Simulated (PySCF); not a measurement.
Pa⁴⁵⁺: ionisation energy

Pa⁴⁵⁺ [Kr] 4d10 → Pa⁴⁶⁺ [Kr] 4d9 [4d3/2^4 4d5/2^5, M_J = 5/2], as a difference of total energies. Calculation: PySCF 2.14, in an uncontracted even-tempered set (16 s from 6 bohr⁻², ratio 2.8; 14 p from 7.8 bohr⁻², ratio 2.8; 9 d from 7.8 bohr⁻², ratio 2.8; 3 f from 35 bohr⁻², ratio 3); the two-component X2C-1e Hamiltonian. Correlated levels: [Ar] 3d10 frozen; the 90 highest virtual spinors dropped. "Screened" scales the spin-orbit matrix elements by Boettger's factors to mimic the two-electron term; Breit and QED terms are absent.

| method | ionisation energy (eV) |
| --- | --- |
| GHF (spin-free) | 2503.9 |
| GMP2 (spin-free) | 2504.3 |
| GHF (screened spin-orbit) | 2481.8 |
| GMP2 (screened spin-orbit) | 2482.2 |

Breit and QED terms and the two-electron picture change are absent.

The spin-free rows lack the spin-orbit shift.

For comparison: 2483 ± 4 eV (theoretical estimate listed by NIST; NIST Atomic Spectra Database, ionization energies).
